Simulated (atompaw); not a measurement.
# C (Z = 6): PAW (atompaw) pseudisation with PBE, non-relativistic reference atom.

The input file (atompaw 4.2.0.5):

```
C 6
GGA-PBE loggrid 1500 logderivrange -3 5 201
2 2 0 0 0 0
2 1 2
0 0 0
c
v
v
2
3.00 2.20 2.25 1.85
y
-0.3
n
y
2.7
n
y
0.45
y
2.7
n
custom polynom2 7 10 vanderbiltortho sinc
3 -0.5 troulliermartins
3.00
3.00
3.00
3.00
2.30
3.00
PWSCFOUT
UPFDX 0.0125d0 UPFXMIN -7.d0 UPFZMESH 6.d0
END
```

Command:

```bash
atompaw < C.input > C.log
```

Output (summary file):

```
Completed calculations for C (AE)

 Exchange-correlation type: GGA, Perdew-Burke-Ernzerhof

 Radial integration grid is logarithmic
 r0 =   1.2320561E-03 h =   7.3923368E-03   n =      1500 rmax =   8.0000000E+01

 Non-relativistic calculation

 AEatom converged in  28 iterations
   nz     =   6.00
   delta  =       4.707516301602E-18

 All Electron Orbital energies:
  n  l      occupancy      energy
  1  0      2.0000000E+00 -2.0084082E+01
  2  0      2.0000000E+00 -1.0098016E+00
  2  1      2.0000000E+00 -3.8870620E-01

 Total energy
   Total                    :      -75.49641756130870

 ---
 Completed calculations for C (SC)

 Exchange-correlation type: GGA, Perdew-Burke-Ernzerhof

 Radial integration grid is logarithmic
 r0 =   1.2320561E-03 h =   7.3923368E-03   n =      1500 rmax =   8.0000000E+01

 Non-relativistic calculation

 SCatom converged in   1 iterations
   nz     =   6.00
   delta  =       3.502445163941E-18

 Valence Electron Orbital energies:
  n  l      occupancy      energy
   2  0      2.0000000E+00 -1.0098016E+00
   2  1      2.0000000E+00 -3.8870620E-01

 Total energy
   Total                    :      -75.49641756111662
   Valence                  :      -17.75735836341946

 PAW parameters:
       lmax =            2
         rc =    3.0024668247244426
        irc =         1056
   rc_shape =    2.2007686153889439
    rc_vloc =    2.2501479262325024
    rc_core =    1.8564743215561521
   Vloc: Norm-conserving Troullier-Martins with l= 3;e=  -5.0000E-01
   Projector type: improved polynomial pseudization + Vanderbilt ortho.
   Sinc^2 compensation charge shape zeroed at   2.2008E+00

 Number of basis functions     6
 No.   n  nodes  l      Energy         Cp coeff         Occ
  1    2    1    0   -0.1009802E+01  0.4486689E+01  0.2000000E+01
  2  999    2    0   -0.3000000E+00 -0.1998228E+01  0.0000000E+00
  3    2    0    1   -0.3887062E+00 -0.4523738E+02  0.2000000E+01
  4  999    1    1    0.2700000E+01  0.5866583E+00  0.0000000E+00
  5  999    0    2    0.4500000E+00  0.6215896E+02  0.0000000E+00
  6  999    1    2    0.2700000E+01  0.2993179E+00  0.0000000E+00

 Eigenvalues of overlap operator (in the basis of projectors):
    1        1.22947265E-01
    2        1.34960688E+00
    3        2.96506525E+00
    4        5.65880302E+02
    5        9.61759125E+04
    6        1.33874980E+06

 Orbital leakage outside PAW augmentation regions
   orb  is_core?  %out_of_sphere
   1 0    T           0.00
   2 0    F           4.31
   2 1    F          11.57

 Summary of PAW energies
   Total valence energy     :    -17.75735824452765
   Smooth energy            :      0.61775058701932
   One center               :    -18.37510883154697
   Smooth kinetic           :      0.88714107661327
   Vloc energy              :     -0.27912429287592
   Smooth exch-corr         :     -0.49695025314040
   One-center xc            :     -9.65303457933105
```

The run took about 0.95 s on one core of a shared server CPU.
